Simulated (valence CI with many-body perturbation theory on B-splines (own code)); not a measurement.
Values are calculated unless marked as measured or tabulated.
# Basis-set convergence for Mc⁴⁴⁺

Method: configuration interaction combined with many-body perturbation theory (CI+MBPT): three valence electrons over a frozen Dirac-Fock core [Xe] 4f14, radial functions for each j: 7 s, 7 p, 8 d, 6 f, 4 g, 1 h, with the one-electron correlation potential Σ1, the two-electron term Σ2, the three-electron term Σ3, Breit, model QED; selected CI, second order for the rest, scaled by the run's own slope (own B-spline code, finite nucleus).

The last digits are not significant, and no measured levels were compared; by estimate large intervals hold to a few tenths of a per cent, small ones and those within an open d or f shell to about a per cent. The list stops below the first excitations out of the core. Only levels of the ground parity were solved; by the run's estimate the other parity begins above the list, which can be wrong where configurations are misplaced. The start configuration was taken from a lighter ion of the sequence.

The reference run has the lowest level (5d3/2^3) J=3/2 and an ionisation energy of 1728.83 eV. Its largest variational space holds 4648 state functions.

Levels are named by their leading jj configuration (3d3/2^4 stands for four electrons in 3d with j = 3/2), which in mixed levels can hold well under half, so a name can repeat and another be missing. Letters in brackets count levels of one name in rising energy.

Changed runs:
A. basis 6 s, 6 p, 5 d, 5 f, 1 g
B. basis 5 s, 5 p, 4 d, 4 f

Excitation energies of the reference run in cm⁻¹, and shifts in cm⁻¹:

```csv
Level,Reference,A,B
(5d3/2^2 5d5/2) J=5/2 [a],362605,-198,-648
(5d3/2^2 5d5/2) J=3/2,376598,-173,-247
(5d3/2^2 5d5/2) J=1/2,392167,-109,+140
(5d3/2^2 5d5/2) J=9/2,392197,-23,+361
(5d3/2^2 5d5/2) J=7/2,393086,-50,+214
(5d3/2^2 5d5/2) J=5/2 [b],457915,+96,+1054
(5d3/2 5d5/2^2) J=7/2 [a],749430,-220,-580
(5d3/2 5d5/2^2) J=9/2,765084,-157,-156
(5d3/2 5d5/2^2) J=3/2 [a],775044,-128,-163
(5d3/2 5d5/2^2) J=1/2,783345,-95,+289
(5d3/2 5d5/2^2) J=5/2 [a],783807,-158,-12
(5d3/2 5d5/2^2) J=11/2,791133,-35,+661
Ionisation energy (eV),1728.83,-0.05,-0.15
```

Cost: 3 timed runs behind this took 49 to 60 s of wall time each, on one thread of Arm Neoverse V1. The hosts were shared with other jobs.
